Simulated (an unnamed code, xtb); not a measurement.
One start relaxed at several levels (xtb for GFN2-xTB, else the unnamed code in def2-TZVP; correlated levels with the program's default frozen cores; the unnamed code runs restricted): C2H7FSi (intended: SMILES C[C@@H](F)[SiH3]), every atom displaced at random, sigma 0.10 A.

```xyz
11

C     -0.2412    -0.4816     1.3112
C      0.4179    -0.3671    -0.0492
F      0.3491    -1.6599    -0.8098
Si    -0.2571     1.0638    -1.2250
H     -0.0955     0.3864     1.8918
H      0.1320    -1.3123     1.8932
H     -1.1867    -0.9319     1.0087
H      1.8326    -0.5277     0.1636
H     -0.0442     2.2398    -0.5187
H     -1.6430     0.6180    -1.3412
H      0.7359     0.9724    -2.3243
```
Charge 0, spin multiplicity 1.

MP2 started from a stationary point reached with B3LYP (VWN5)/def2-TZVP. Bonds are judged by distance (1.2 times the sum of covalent radii, 1.32 for bridging hydrogen, 1.5 where pieces are held stiffly; atoms across a flat four-ring of two O, N, S or halogen bridges, and doubly bridged s-block atoms, are not joined).

```json
[
 {"level": "GFN2-xTB", "first stationary point": "minimum", "lowering from it (kcal/mol)": "0.0", "final structure": "same bonds", "point group": "C1", "C–C bonds (Å)": "1.519", "C–F bonds (Å)": "1.396", "C–Si bonds (Å)": "1.923", "lowest mode (cm⁻¹)": "99", "rough cost (core-s, shared machine)": "-"},
 {"level": "PBE", "first stationary point": "minimum", "lowering from it (kcal/mol)": "0.0", "final structure": "same bonds", "point group": "C1", "C–C bonds (Å)": "1.517", "C–F bonds (Å)": "1.425", "C–Si bonds (Å)": "1.915", "lowest mode (cm⁻¹)": "128", "rough cost (core-s, shared machine)": "200"},
 {"level": "B3LYP (VWN5)", "first stationary point": "minimum", "lowering from it (kcal/mol)": "0.0", "final structure": "same bonds", "point group": "C1", "C–C bonds (Å)": "1.517", "C–F bonds (Å)": "1.420", "C–Si bonds (Å)": "1.908", "lowest mode (cm⁻¹)": "133", "rough cost (core-s, shared machine)": "300"},
 {"level": "MP2", "first stationary point": "minimum", "lowering from it (kcal/mol)": "0.0", "final structure": "same bonds", "point group": "C1", "C–C bonds (Å)": "(withheld)", "C–F bonds (Å)": "(withheld)", "C–Si bonds (Å)": "(withheld)", "lowest mode (cm⁻¹)": "(withheld)", "rough cost (core-s, shared machine)": "900 (from a pre-relaxed start)"}
]
```

Problem. Estimate the withheld MP2 entries.

Solution. 
- MP2, C–C bonds (Å): 1.513
- MP2, C–F bonds (Å): 1.412
- MP2, C–Si bonds (Å): 1.902
- MP2, lowest mode (cm⁻¹): 143

GFN2-xTB: Another start of this set ends 38.3 kcal/mol lower at this level (C[SiH](C)F; Cs).
PBE: Another start of this set ends 65.3 kcal/mol lower at this level (C[SiH](C)F; Cs).
B3LYP (VWN5): Another start of this set ends 67.3 kcal/mol lower at this level (C[SiH](C)F; Cs).
MP2: Another start of this set ends 72.2 kcal/mol lower at this level (C[SiH](C)F; Cs).
